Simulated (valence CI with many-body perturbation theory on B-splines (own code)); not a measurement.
Results of a calculation; reference values are marked as such.
## Energy levels of Cm33+

Level of theory: configuration interaction combined with many-body perturbation theory (CI+MBPT): three valence electrons over a frozen Dirac-Fock core [Kr] 4d10 4f14, radial functions for each j: 11 s, 11 p, 10 d, 8 f, 5 g, 2 h, with the one-electron correlation potential Σ1 (screened to all orders), the two-electron term Σ2, the three-electron term Σ3, Breit, model QED; selected single and double excitations, second order for the rest, scaled by the run's own slope (own B-spline code, finite nucleus).

The last digits are not significant, and no measured levels were compared; by estimate large intervals hold to a few tenths of a per cent, small ones and those within an open d or f shell to about a per cent. The list stops below the first excitations out of the core.

Levels 1 to 7 of 7, with energies above the lowest level, (5s^2 5p1/2) J=1/2. "Leading %" is the weight of the configuration and term that name the level; weights of strongly mixed levels are sums over their largest components and can fall short. In the jj column 3d3/2^4 stands for four electrons in 3d with j = 3/2.

```
No.  Configuration  Term    J  E (cm⁻¹)  Leading %              Leading jj      g
  1         5s2 5p   2P°  1/2         0        100      5s^2 5p1/2 (100 %)  0.661
  2         5s 5p2    4P  1/2    610130         53       5s 5p1/2^2 (99 %)  2.130
  3         5s2 5p   2P°  3/2    769700         99       5s^2 5p3/2 (99 %)  1.331
  4         5s 5p2    4P  3/2   1307200         90  5s 5p1/2 5p3/2 (100 %)  1.646
  5         5s 5p2    2D  5/2   1353500         61   5s 5p1/2 5p3/2 (99 %)  1.350
  6         5s 5p2    2D  3/2   1413000         61   5s 5p1/2 5p3/2 (97 %)  1.002
  7         5s 5p2    2P  1/2   1419500         69   5s 5p1/2 5p3/2 (98 %)  1.265
```

The ionisation energy to 5s2 1S_0 of the next ion comes out as 1180.7 eV (NIST: 1180 ± 60 eV (theoretical)). All 7 levels together are meant to be complete up to 1682500 cm⁻¹.

Run time: the calculation behind this took 1.7 min of wall time on one thread of Arm Neoverse V1. The host was shared with other jobs, which can slow a run.
